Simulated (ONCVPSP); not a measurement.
**Pseudopotential generation for aluminium (Al): ONCV, PBE, scalar-relativistic.**

Input for ONCVPSP 4.0.1:

```
# ATOM AND REFERENCE CONFIGURATION
# atsym  z   nc   nv     iexc    psfile
  Al 13.00    3    2        4      upf
#
#   n    l    f
    1    0    2.00
    2    0    2.00
    2    1    6.00
    3    0    2.00
    3    1    0.50
#
# PSEUDOPOTENTIAL AND OPTIMIZATION
# lmax
    2
#
#   l,   rc,      ep,       ncon, nbas, qcut
    0    2.30    0.00    3    7    2.50
    1    2.15    0.00    3    6    4.10
    2    2.10    0.29    3    7    5.00
#
# LOCAL POTENTIAL
# lloc, lpopt,  rc(5),   dvloc0
    4    5    1.85    0.00
#
# VANDERBILT-KLEINMAN-BYLANDER PROJECTORs
# l, nproj, debl
    0    2    0.80
    1    3    3.30
    2    2    3.40
#
# MODEL CORE CHARGE
# icmod, fcfact, rcfact
    3    3.50    1.45
#
# LOG DERIVATIVE ANALYSIS
# epsh1, epsh2, depsh
   -2.00    5.00    0.02
#
# OUTPUT GRID
# rlmax, drl
    6.00    0.01
#
# TEST CONFIGURATIONS
# ncnf
    4
# nvcnf
#   n    l    f
    2
    3    0    2.00
    3    1    1.00
#
    2
    3    0    2.00
    3    1    0.00
#
    2
    3    0    1.00
    3    1    0.00
#
    2
    3    0    1.00
    3    1    1.00
#
```

Command:

```bash
oncvpsp.x < Al.dat > Al.out
```

Output (shortened: citation, most of the input echo, consistency checks and plot data are left out):

```
ONCVPSP  (Optimized Norm-Conservinng Vanderbilt PSeudopotential)
scalar-relativistic version 4.0.1

#   n    l    f        energy (Ha)
    1    0    2.00    -5.5676494E+01
    2    0    2.00    -4.1160557E+00
    2    1    6.00    -2.7005589E+00
    3    0    2.00    -4.0769662E-01
    3    1    0.50    -2.0951108E-01

Reference configufation results
  iterations    26
  all-electron total energy (Ha)   -2.42608023D+02

Begin loop to  construct optimized pseudo wave functions
and semi-local pseudopoentials for all angular momenta

   Wellstate for l =  0  n =  4
     eigenvalue =   0.3923
     asymptotic potential =   0.8923
     half-point radius =  4.3538

Calculating optimized projector #   1

 for l=   0

    Fraction of norm inside rc  0.487281
    Optimizing pswf for qcut=   2.51 a_B^-1,  ecut=   3.14 Ha
    Residual kinetic energy error=  2.61D-03 Ha

    Energy error per electron        Cutoff
         Ha          eV             Ha
         0.01000     0.27211        1.87
         0.00100     0.02721        6.65
         0.00010     0.00272       25.78
         0.00001     0.00027       50.79

Calculating optimized projector #   2

 for l=   0

    Fraction of norm inside rc  0.224714
    Optimizing pswf for qcut=   2.51 a_B^-1,  ecut=   3.14 Ha
    Residual kinetic energy error=  9.85D-03 Ha

    Energy error per electron        Cutoff
         Ha          eV             Ha
         0.01000     0.27211        3.13
         0.00100     0.02721        6.76
         0.00010     0.00272       17.37
         0.00001     0.00027       33.90

   Wellstate for l =  1  n =  6
     eigenvalue =   3.0905
     asymptotic potential =   3.5905
     half-point radius =  4.3357

   Wellstate for l =  1  n =  7
     eigenvalue =   6.3905
     asymptotic potential =   6.8905
     half-point radius =  3.7638

Calculating optimized projector #   1

 for l=   1

    Fraction of norm inside rc  0.233595
    Optimizing pswf for qcut=   4.09 a_B^-1,  ecut=   8.38 Ha
    Residual kinetic energy error=  3.26D-06 Ha

    Energy error per electron        Cutoff
         Ha          eV             Ha
         0.01000     0.27211        1.36
         0.00100     0.02721        2.28
         0.00010     0.00272        5.32
         0.00001     0.00027        7.46

Calculating optimized projector #   2

 for l=   1

    Fraction of norm inside rc  0.119932
    Optimizing pswf for qcut=   4.09 a_B^-1,  ecut=   8.38 Ha
    Residual kinetic energy error=  1.93D-03 Ha

    Energy error per electron        Cutoff
         Ha          eV             Ha
         0.01000     0.27211        6.25
         0.00100     0.02721        9.07
         0.00010     0.00272       24.63
         0.00001     0.00027       33.81

Calculating optimized projector #   3

 for l=   1

    Fraction of norm inside rc  0.115253
    Optimizing pswf for qcut=   4.09 a_B^-1,  ecut=   8.38 Ha
    Residual kinetic energy error=  4.28D-02 Ha

    Energy error per electron        Cutoff
         Ha          eV             Ha
         0.01000     0.27211       12.04
         0.00100     0.02721       18.90
         0.00010     0.00272       32.62
         0.00001     0.00027       55.82

   Wellstate for l =  2  n =  4
     eigenvalue =   0.2900
     asymptotic potential =   0.7900
     half-point radius =  8.5996

   Wellstate for l =  2  n =  6
     eigenvalue =   3.6900
     asymptotic potential =   4.1900
     half-point radius =  4.0285

Calculating optimized projector #   1

 for l=   2

    Fraction of norm inside rc  0.121450
    Optimizing pswf for qcut=   5.01 a_B^-1,  ecut=  12.54 Ha
    Residual kinetic energy error=  1.98D-05 Ha

    Energy error per electron        Cutoff
         Ha          eV             Ha
         0.01000     0.27211        4.33
         0.00100     0.02721        7.94
         0.00010     0.00272       10.77
         0.00001     0.00027       17.45

Calculating optimized projector #   2

 for l=   2

    Fraction of norm inside rc  0.158282
    Optimizing pswf for qcut=   5.01 a_B^-1,  ecut=  12.54 Ha
    Residual kinetic energy error=  1.17D-02 Ha

    Energy error per electron        Cutoff
         Ha          eV             Ha
         0.01000     0.27211       12.93
         0.00100     0.02721       42.82
         0.00010     0.00272       68.85

Construct Vanderbilt / Kleinmman-Bylander projectors

B matrix Hermiticity error, ll=   0
   1   2    2.8437E-05

  Orthonormal projector coefficients  2.7743E+00  9.0134E-01

B matrix Hermiticity error, ll=   1
   1   2    5.9774E-05
   1   3   -7.1130E-06
   2   3    1.2774E-04

  Orthonormal projector coefficients  2.2761E+00  9.0363E-01  1.9218E-01

B matrix Hermiticity error, ll=   2
   1   2   -9.0882E-06

  Orthonormal projector coefficients -2.4250E+00 -6.0385E-01

Model core correction analysis
  based on d2Exc/dn_idn_j

d2excae - all-electron derivatives

   -4.130238D-02   -3.394968D-02
   -3.394481D-02   -3.516334D-02

d2excps - pseudofunction derivatives with no core correction

   -4.485993D-02   -3.518779D-02
   -3.518847D-02   -3.558626D-02

rms 2nd derivative error    1.994657E-03

rmatch, rhocmatch    1.4200    0.3144

Teter function model core charge with specified parameters

d2excps - pseudofunction derivatives with core correction

   -3.959837D-02   -3.333946D-02
   -3.333829D-02   -3.505551D-02

rms 2nd derivative error    9.559706E-04

Pseudoatom total energy   -1.889105

Diagnostic tests using Vanderbilt-Kleinman-Bylander pseudopotentials
  1 or more projectors used as specified by nproj input data

   l    rcore       rmatch      e in        delta e   norm test  slope test

   0   2.3052243   2.3752159  -0.4076966   0.0000514   1.0000498   1.0005982
   0   2.3052243   2.3752159   0.3923034   0.0000252   1.0001370   1.0001370

   1   2.1584173   2.2239515  -0.2095111   0.0000006   1.0000131   1.0000021
   1   2.1584173   2.2239515   3.0904889   0.0000812   1.0001201   1.0001201
   1   2.1584173   2.2239515   6.3904889   0.0000130   1.0003248   1.0003248

   2   2.1073831   2.1713678   0.2900000  -0.0000547   0.9999698   0.9999698
   2   2.1073831   2.1713678   3.6900000  -0.0004131   1.0000699   1.0000699

 Testing for bound ghosts
   n   l    E NL Schr. Eq   E Basis Diag.   E Cutoff

   1   0       -0.407645       -0.406522     35.21

   2   1       -0.209510       -0.197665     47.28

 Testing for highly-localized positive-energy ghosts
       l    <radius>/rc     E Basis Diag.   E Cutoff

Test configuration 0

   n   l     f        eae           eps        diff
   1   0  2.0000  -55.67649395
   2   0  2.0000   -4.11605573
   2   1  6.0000   -2.70055887
   3   0  2.0000   -0.40769662   -0.40764523    5.14D-05
   3   1  0.5000   -0.20951108   -0.20951049    5.87D-07

    Total energies and differences
      AE_ref= -2.42608023D+02  AE_tst= -2.42608023D+02  dif=  0.00D+00
      PS_ref= -1.88910542D+00  PS_tst= -1.88910542D+00  dif= -1.78D-15
      PSP excitation error=  1.78D-15

Test configuration 1

   n   l     f        eae           eps        diff
   1   0  2.0000  -55.53353116
   2   0  2.0000   -3.97499583
   2   1  6.0000   -2.55933530
   3   0  2.0000   -0.28491419   -0.28492465   -1.05D-05
   3   1  1.0000   -0.09966782   -0.09968079   -1.30D-05

    Total energies and differences
      AE_ref= -2.42608023D+02  AE_tst= -2.42684666D+02  dif= -7.66D-02
      PS_ref= -1.88910542D+00  PS_tst= -1.96575723D+00  dif= -7.67D-02
      PSP excitation error=  8.06D-06

Test configuration 2

   n   l     f        eae           eps        diff
   1   0  2.0000  -55.84548693
   2   0  2.0000   -4.28139008
   2   1  6.0000   -2.86614977
   3   0  2.0000   -0.54427607   -0.54419238    8.37D-05

    Total energies and differences
      AE_ref= -2.42608023D+02  AE_tst= -2.42472946D+02  dif=  1.35D-01
      PS_ref= -1.88910542D+00  PS_tst= -1.75403425D+00  dif=  1.35D-01
      PSP excitation error=  5.88D-06

Test configuration 3

   n   l     f        eae           eps        diff
   1   0  2.0000  -56.31071886
   2   0  2.0000   -4.73212529
   2   1  6.0000   -3.31704612
   3   0  1.0000   -0.87271849   -0.87529698   -2.58D-03

    Total energies and differences
      AE_ref= -2.42608023D+02  AE_tst= -2.41766424D+02  dif=  8.42D-01
      PS_ref= -1.88910542D+00  PS_tst= -1.04633769D+00  dif=  8.43D-01
      PSP excitation error= -1.17D-03

Test configuration 4

   n   l     f        eae           eps        diff
   1   0  2.0000  -55.91090704
   2   0  2.0000   -4.34522831
   2   1  6.0000   -2.92947380
   3   0  1.0000   -0.57368309   -0.57561083   -1.93D-03
   3   1  1.0000   -0.35827838   -0.35854614   -2.68D-04

    Total energies and differences
      AE_ref= -2.42608023D+02  AE_tst= -2.42259432D+02  dif=  3.49D-01
      PS_ref= -1.88910542D+00  PS_tst= -1.53972328D+00  dif=  3.49D-01
      PSP excitation error= -7.92D-04
```

The run took about 3.1 s on one core of a shared server CPU.
